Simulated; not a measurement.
An input meant for CoF(CO)4 (CoC4O4F) (charge 0, singlet; with a point charge).

```yaml
crystal:
  periodic: [false, false, false]
  atoms:
    - {symbol: Co, position_ang: [0.000070, 0.000100, 0.071203]}
    - {symbol: F, position_ang: [0.002522, -0.000319, 1.931059]}
    - {symbol: C, position_ang: [-0.002264, 0.000593, -1.687091]}
    - {symbol: O, position_ang: [-0.003747, 0.000981, -2.832020]}
    - {symbol: C, position_ang: [1.810022, 0.001082, 0.275828]}
    - {symbol: O, position_ang: [2.916741, 0.001474, 0.556371]}
    - {symbol: C, position_ang: [-0.905796, 1.566560, 0.280069]}
    - {symbol: O, position_ang: [-1.459406, 2.524053, 0.563372]}
    - {symbol: C, position_ang: [-0.903096, -1.567965, 0.279223]}
    - {symbol: O, position_ang: [-1.455046, -2.526578, 0.561986]}
basis:
  gaussian: {orbitals: def2-TZVPP, point_charges: [{charge: 0.50, position_ang: [7.866, 0.808, -0.102]}]}
hamiltonian: {xc: {name: M06-2X}, dispersion: d3bj, pseudopotentials: {relativity: none}}
scf: {omitted_lower_state_checks: [starts]}
```

```sh
$ dft run in.yaml --threads 4 --pin off --events-out ev --progress --plain --max-ram 4787MiB
```

Output, abridged:

```
Error: YAML parse error: error: line 16 column 19: hamiltonian.xc: no functional is named "M06-2X"; the names, which are not case-sensitive, are SVWN5, SPW92, PBE, PBE0, PBEsol, revPBE, revPBE0, RPBE, rPW86-PBE, HSE06, wPBEh, LC-wPBE, HISS, HF, BLYP, B3LYP, B3LYP5, BHLYP, CAM-B3LYP, r2SCAN, r2SCANh, r2SCAN0, r2SCAN50, B97, wB97, wB97X, wB97X-V, B97M-V, wB97M-V, B2PLYP, B2GP-PLYP, PBE0-DH, PBE-QIDH
14 | basis:
15 |   gaussian: {orbitals: def2-TZVPP, point_charges: [{charge: 0.50, position_ang: [7.…
16 | hamiltonian: {xc: {name: M06-2X}, dispersion: d3bj, pseudopotentials: {relativity: …
17 | scf: {omitted_lower_state_checks: [starts]}
```

In this input the method's name isn't one that the program takes here. The input was rejected before any iteration.

The run behind this (10 atoms in its input) lasted 0.05 s of wall time on 4 threads of Arm Neoverse V2. The host was shared, so the time is rough. The program was a development build.
